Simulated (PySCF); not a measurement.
Here is a job for PySCF.
```python
from pyscf import gto, scf, dft

mol = gto.M(
    atom='''
C    -0.00495017   -0.00528924    0.30398563
Cl   -0.00002372    1.67596123   -0.00662262
Cl    1.45179868   -0.83693332   -0.02670425
Cl   -1.45002785   -0.83716112   -0.07396218
''',
    basis='cc-pvdz',
    spin=1,
    verbose=4,
)

mf = dft.UKS(mol)
mf.xc = 'b3lyp'
mf.kernel()
mf.analyze()
```

Task: What number of basis functions does B3LYP/cc-pVDZ run with PySCF give?

Result: 68

Task: Predict the total energy from B3LYP/cc-pVDZ.

Result: -1418.6915 Eh

Task: Give the dipole moment at the level B3LYP/cc-pVDZ.

Result: 0.26 D

Task: Estimate the <S^2> that B3LYP/cc-pVDZ returns for this input.

Result: 0.753

These values belong to the state on which the SCF converged, which isn't shown to be the lowest.
